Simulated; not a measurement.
Reactions of `O[SiH](Cl)Br`.

Isolated molecules relaxed with PBE0-D4/def2-TZVP; ΔE leaves out vibrations. CCSD(T)/CBS adds triple-zeta CCSD(T) − MP2 to the extrapolated MP2 energy (def2 sets, frozen cores). This one scheme is used for every species, atoms too. Functionals use def2-TZVPP. B3LYP here is the variant with VWN-RPA as its local correlation; programs differ in this. Open shells (•) are unrestricted, without spin–orbit coupling. Spin–orbit coupling would lower the free atoms: a little for F; clearly for Br. For Br, Ge outer-core shells are correlated without core-valence functions, so the limit isn't a true one: a few kJ/mol of doubt a bond, and 10 to 20 or more in all where bonds break to atoms. Scalar relativity is left out up to krypton. Each species was taken in one conformer, which may not be the lowest.

| reaction | PBE0-D4 (eV) | ωB97X-V (eV) | B3LYP-D4 (eV) |
| --- | --- | --- | --- |
| `O[SiH](Cl)Br` + `[SiH3]`• → `O[Si](Cl)Br`• + SiH₄ | 0.04 | 0.05 | -0.02 |
| `O[SiH](Cl)Br` → Br• + `O[SiH]Cl`• | 4.30 | 4.37 | 4.17 |
| `O[SiH](Cl)Br` + CH₄ → `C[SiH](O)Br` + HCl | 1.03 | 1.03 | 1.06 |
| `O[SiH](Cl)Br` + `[CH3][AlH][CH2]F` → `C[SiH](Cl)Br` + `[OH][AlH][CH2]F` | -0.49 | -0.50 | -0.51 |
| `O[SiH](Cl)Br` + F• → `O[Si](Cl)Br`• + H–F | -1.88 | -1.72 | -1.87 |
| `O[SiH](Cl)Br` + `[OH]`• → `O[Si](Cl)Br`• + H₂O | -1.22 | -1.05 | -1.17 |
| `O[SiH](Cl)Br` → `ClBr` + `O[SiH]` | 5.51 | 5.51 | 5.25 |
| `O[SiH](Cl)Br` + `O[SiH3]` → `O[SiH](Br)O[SiH3]` + HCl | -0.24 | -0.30 | -0.34 |
| `O[SiH](Cl)Br` + `[NH2][GeH2][CH2]Cl` → `Cl[SiH2]Br` + `[NH2][GeH]([OH])[CH2]Cl` | 0.68 | 0.65 | 0.68 |
| `O[SiH](Cl)Br` + `[CH3]`• → `O[Si](Cl)Br`• + CH₄ | -0.73 | -0.62 | -0.70 |

**Question.** Give the CCSD(T)/CBS values in the same order. (Estimate.)

**Answer.** The program gave: 0.09, 4.51, 1.03, -0.51, -1.87, -1.18, 5.47, -0.33, 0.66, -0.58 eV.

Largest T1 diagnostic: 0.016, for `O[SiH]`.

Wall-clock times of runs on species here (2 to 11 atoms): PBE0-D4/def2-TZVPP single point (22 runs), 0.15 to 7 s each on 2 to 4 threads; wB97X-V/def2-TZVPP single point (22 runs), 0.4 to 14 s each on 2 to 4 threads; CCSD(T)/def2-TZVPP single point (22 runs), 0.25 s to 3.9 min each on 2 to 4 threads, plus one NVIDIA H100 GPU for one of the runs; PBE0-D4/def2-TZVP vibrational analysis (20 runs), 0.8 s to 3 min each on 2 to 4 threads. They ran on various AMD EPYC, Arm Neoverse and Intel Xeon processors (where recorded). Some hosts and some GPUs were shared, and the program was a development build.
